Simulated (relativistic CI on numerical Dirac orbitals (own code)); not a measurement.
**Electric-dipole transitions in Mt60+**

Calculated at this level of theory: Dirac-Coulomb-Breit CI, KLI orbitals optimised for each configuration, a model potential for QED, unscaled Slater integrals (own radial code, finite nucleus).

Configurations in the expansion (outside the closed core [Ar] 3d10): 4s2 4p6 4d10 4f3, 4s2 4p6 4d9 4f4, 4s2 4p6 4d10 4f2 5s, 4s2 4p5 4d10 4f4, 4s2 4p6 4d10 4f2 5p, 4s2 4p6 4d10 4f 5s2, 4s 4p6 4d10 4f4, 4s2 4p6 4d9 4f3 5s, 4s2 4p6 4d10 4f 5s 5p, 4s2 4p6 4d10 4f2 5d, 4s2 4p6 4d9 4f2 5s2, 4s2 4p6 4d10 4f2 6s, 4s 4p6 4d10 4f2 5s2. Levels of other configurations are missing.

| λ vac (Å) | Lower | Upper | A (s⁻¹) | E lower (Ry) | E upper (Ry) |
| --- | --- | --- | --- | --- | --- |
| 26.135 | 4s2 4p6 4d10 4f3 4I°_9/2 [1] | 4s2 4p6 4d9 4f4 2I_11/2 [199] | 8.49e+10 | 0.0000 | 34.8680 |
| 26.162 | 4s2 4p6 4d10 4f3 4I°_9/2 [1] | 4s2 4p6 4d9 4f4 4K_11/2 [197] | 4.96e+12 | 0.0000 | 34.8314 |
| 26.242 | 4s2 4p6 4d10 4f3 4I°_9/2 [1] | 4s2 4p6 4d9 4f4 4G_11/2 [188] | 1.11e+11 | 0.0000 | 34.7250 |
| 26.471 | 4s2 4p6 4d10 4f3 4I°_9/2 [1] | 4s2 4p6 4d9 4f4 2H_11/2 [164] | 1.06e+11 | 0.0000 | 34.4249 |
| 26.690 | 4s2 4p6 4d10 4f3 4I°_9/2 [1] | 4s2 4p6 4d9 4f4 2G_9/2 [148] | 5.12e+10 | 0.0000 | 34.1423 |
| 26.744 | 4s2 4p6 4d10 4f3 4I°_9/2 [1] | 4s2 4p6 4d9 4f4 4I_9/2 [142] | 2.34e+12 | 0.0000 | 34.0738 |
| 26.812 | 4s2 4p6 4d10 4f3 2D°_3/2 [2] | 4s2 4p6 4d9 4f4 4G_5/2 [191] | 1.49e+12 | 0.7555 | 34.7424 |
| 26.821 | 4s2 4p6 4d10 4f3 2D°_3/2 [2] | 4s2 4p6 4d9 4f4 4D_1/2 [189] | 1.71e+12 | 0.7555 | 34.7313 |
| 26.911 | 4s2 4p6 4d10 4f3 4I°_9/2 [1] | 4s2 4p6 4d9 4f4 2H_11/2 [132] | 6.18e+10 | 0.0000 | 33.8617 |
| 27.010 | 4s2 4p6 4d10 4f3 4I°_9/2 [1] | 4s2 4p6 4d9 4f4 4H_7/2 [130] | 1.41e+12 | 0.0000 | 33.7379 |
| 27.099 | 4s2 4p6 4d10 4f3 2D°_3/2 [2] | 4s2 4p6 4d9 4f4 4D_3/2 [160] | 1.17e+11 | 0.7555 | 34.3831 |
| 27.102 | 4s2 4p6 4d10 4f3 4I°_9/2 [1] | 4s2 4p6 4d9 4f4 2F_7/2 [127] | 1.19e+11 | 0.0000 | 33.6242 |
| 27.144 | 4s2 4p6 4d10 4f3 2D°_3/2 [2] | 4s2 4p6 4d9 4f4 4F_3/2 [157] | 7.87e+11 | 0.7555 | 34.3268 |
| 27.196 | 4s2 4p6 4d10 4f3 2D°_3/2 [2] | 4s2 4p6 4d9 4f4 6P_3/2 [155] | 1.25e+11 | 0.7555 | 34.2631 |
| 27.208 | 4s2 4p6 4d10 4f3 2F°_5/2 [3] | 4s2 4p6 4d9 4f4 4G_5/2 [191] | 5.57e+11 | 1.2495 | 34.7424 |
| 27.295 | 4s2 4p6 4d10 4f3 4I°_9/2 [1] | 4s2 4p6 4d9 4f4 2G_9/2 [125] | 5.22e+10 | 0.0000 | 33.3856 |
| 27.319 | 4s2 4p6 4d10 4f3 4I°_9/2 [1] | 4s2 4p6 4d9 4f4 4F_7/2 [124] | 6.54e+10 | 0.0000 | 33.3563 |
| 27.374 | 4s2 4p6 4d10 4f3 2D°_3/2 [2] | 4s2 4p6 4d9 4f4 2F_5/2 [140] | 1.24e+11 | 0.7555 | 34.0447 |
| 27.550 | 4s2 4p6 4d10 4f3 2F°_5/2 [3] | 4s2 4p6 4d9 4f4 4F_3/2 [157] | 3.55e+11 | 1.2495 | 34.3268 |
| 28.049 | 4s2 4p6 4d10 4f3 2F°_5/2 [3] | 4s2 4p6 4d9 4f4 4H_7/2 [130] | 6.43e+10 | 1.2495 | 33.7379 |

Terms are leading LS components. Brackets give the number of a level in order of energy, since labels repeat. The list gives strong lines, with weight on those to low levels, without lines whose two gauges differ by over a factor of 2.5, among the lowest 200 of 2977 levels, so that lines to higher ones, which can be the strongest, are missing. Levels whose partners in the same complex of configurations lie outside the list can be far off, and so can their lines. Rates are taken at the computed energies, electric ones in the length gauge.

At this charge energies of transitions that change n are usually good to better than 1 %, and those within a shell (Δn = 0) to a few per cent.

LS names give the leading component of a level, which can be under half, so a name can repeat, a term be missing and a line seem to break the LS rules.

Time and hardware: the run behind this took 3.3 s on one thread (processor not recorded).
